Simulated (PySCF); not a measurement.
An unknown gives this computed stick spectrum. Method: PySCF, TDDFT PBE0/def2-SVPD, vertical, gas phase, core orbitals frozen in the response. Geometries: PBE0-D3(BJ)/def2-SVP, one conformer each. Relativistic effects are left out although some hold elements past zinc.

```json
{"state": "S1", "E (eV)": "6.15", "f": "0.020"}
{"state": "S2", "E (eV)": "7.12", "f": "0.035"}
{"state": "S3", "E (eV)": "7.20", "f": "0.010"}
{"state": "S4", "E (eV)": "7.35", "f": "0.031"}
{"state": "S5", "E (eV)": "7.42", "f": "0.0074"}
{"state": "S6", "E (eV)": "7.54", "f": "0.011"}
```

Question: Which candidate is it? All have the formula C2H11GeNSi.
A. `CN(C)[SiH2][GeH3]`
B. `CCN[SiH2][GeH3]`
C. `[SiH2](N)[CH2][GeH2][CH3]`

Answer: C. Its S1, at 6.15 eV, is the highest among the candidates; the nearest of the others has S1 at 5.49 eV. S1 is HOMO→LUMO (92%). Löwdin shares by element: HOMO nitrogen 56%, carbon 13% or more, silicon 11%, hydrogen 5% or more; LUMO germanium 20%, silicon 17%, hydrogen 9% or more, nitrogen 8% (atoms not listed hold the other 46%). At the same level the other candidates give, for their lowest levels:
- `CCN[SiH2][GeH3]`: 5.49 eV (f 0.003); 5.99 eV (f 0.043); 6.39 eV (f 0.013); 6.50 eV (f 0.013); 6.82 eV (f 0.017); HOMO -6.76, LUMO 0.07 eV
- `CN(C)[SiH2][GeH3]`: 5.20 eV (f 0.005); 5.69 eV (f 0.022); 5.93 eV (f 0.045); 6.08 eV (f 0.013); 6.56 eV (f 0.001); HOMO -6.39, LUMO 0.11 eV

Conformer computed: `[CH3:1][GeH2:2][CH2:3][SiH2:4][NH2:5]`: C1–Ge2–C3–Si4 62°, Ge2–C3–Si4–N5 53°, H–N5–Si4–C3 72°, H–N5–Si4–C3 -68°.

Time and hardware: 3 timed runs behind this (TDDFT PBE0/def2-SVPD; inputs of 16 atoms) took 35 to 73 s of wall time each, on one thread of Arm Neoverse V1 (where recorded). Some hosts were shared with other jobs, which can slow a run.
